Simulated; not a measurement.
**PSi28H36 nanodot (central Si replaced) (charge 0, multiplicity 2)**

These are PBE-D3(BJ)/def2-SVP in values and carry that method's errors.

| Property | Value |
|---|---|
| highest occupied spin orbital | -3.64 eV |
| dipole moment | 0.088 e·Å |
| vertical ionisation energy (Delta-SCF) | 5.12 eV |
| vertical electron affinity (Delta-SCF) | 1.84 eV |
| total energy | -8462.3282 Ha |

```xyz
65

P     -0.0081     0.0081    -0.1915
Si    -1.2976    -1.2822     1.2028
Si    -1.5140     1.5138    -1.2567
Si     1.5229    -1.5224    -1.2122
Si     1.2818     1.2978     1.2031
Si    -2.7080    -2.6734    -0.0784
Si    -2.7256     0.0616    -2.6651
Si    -2.6901     0.0444     2.5721
Si    -2.9077     2.9069     0.0281
Si     0.0787    -2.7476    -2.6178
Si     0.0370    -2.6890     2.5517
Si    -0.0619     2.7260    -2.6646
Si    -0.0454     2.6899     2.5723
Si     2.9287    -2.9280     0.0463
Si     2.7479    -0.0777    -2.6175
Si     2.6887    -0.0367     2.5520
Si     2.6729     2.7086    -0.0777
Si    -4.1224    -1.4210    -1.4848
Si    -4.1612     1.5373     1.4782
Si    -1.4485    -4.1125    -1.4535
Si    -1.4022    -1.4435    -3.9230
Si    -1.4719     1.4711     3.9937
Si    -1.5386     4.1606     1.4784
Si     1.5344    -4.1714     1.4786
Si     1.4673    -1.4675     3.9677
Si     1.4436     1.4031    -3.9226
Si     1.4202     4.1229    -1.4840
Si     4.1715    -1.5337     1.4790
Si     4.1124     1.4496    -1.4528
H     -3.5097    -3.4537     0.9385
H     -3.5404     0.8932    -3.6290
H     -3.4961    -0.9520     3.3770
H     -3.8265     3.8255    -0.7509
H      0.9120    -3.5887    -3.5574
H     -0.9591    -3.4884     3.3640
H     -0.8936     3.5407    -3.6286
H      0.9507     3.4960     3.3774
H      3.8476    -3.8466    -0.7333
H      3.5893    -0.9107    -3.5571
H      3.4877     0.9594     3.3646
H      3.4529     3.5104     0.9394
H     -4.7710    -2.3650    -2.4685
H     -5.2078    -0.7303    -0.7075
H     -5.2851     0.8281     0.7733
H     -4.7652     2.4020     2.5603
H     -2.3794    -4.7491    -2.4577
H     -0.7983    -5.2068    -0.6537
H     -2.3870    -2.4338    -4.5043
H     -0.7123    -0.7739    -5.0786
H     -2.4405     2.4394     4.6295
H     -0.7446     0.7439     5.0893
H     -2.4035     4.7643     2.5605
H     -0.8296     5.2848     0.7737
H      0.8280    -5.2874     0.7581
H      2.3678    -4.7855     2.5794
H      0.7414    -0.7419     5.0656
H      2.4367    -2.4368     4.6008
H      0.7743     0.7132    -5.0784
H      2.4339     2.3882    -4.5035
H      0.7293     5.2081    -0.7065
H      2.3642     4.7720    -2.4675
H      4.7856    -2.3671     2.5798
H      5.2875    -0.8270     0.7587
H      5.2067     0.7995    -0.6529
H      4.7490     2.3808    -2.4567
```
Charge 0, spin multiplicity 2.
